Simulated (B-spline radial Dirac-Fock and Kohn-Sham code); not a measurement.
These are calculated numbers from a radial finite-basis atomic code; the model is Dirac-Fock energy differences between relaxed states, corrected for Breit and QED terms. Free atoms and ions in their tabulated ground configurations, energies from the vacuum level.

Q: Order these levels by binding energy, lowest first.
A. Np⁺ 3d5/2
B. No⁷⁺ 3p1/2
C. Cd²⁺ 2p3/2
D. La⁵⁺ 2p1/2
E. Sg⁺ 3d5/2
F. Bh³⁺ 3d3/2

A: C (3566.1 eV), A (3679.6 eV), E (5310.3 eV), F (5830.3 eV), D (5962.1 eV), B (7367.7 eV).
